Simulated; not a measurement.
Problem. Successive ionisation energies (eV) of one element, from differences of total energies of ions in their ground configurations, starting at charge 88: 14903.5, 15086.8, 30424, 30898, 31373, 31848, 38650, 39265, 40130, 40585, 159163, 161008. Calculated with a radial shooting solver on a logarithmic mesh with Libxc functionals: Dirac Kohn-Sham, BLYP, spin-unpolarised, spherical densities, finite nucleus; open shells fill j = l - 1/2 first; Fermi nuclear charge, rms radius 5.89 fm (estimated from 0.836 A^(1/3) + 0.57 fm). Which element is it?

Solution. Fermium (Z = 100). The first species listed is Fm88+ in [Ne] 3s2, the last Fm99+ in 1s1.

Time and hardware: 12 timed runs behind this needed 0.01 to 0.04 s of wall time each (median 0.03 s), on one thread (processor not recorded).
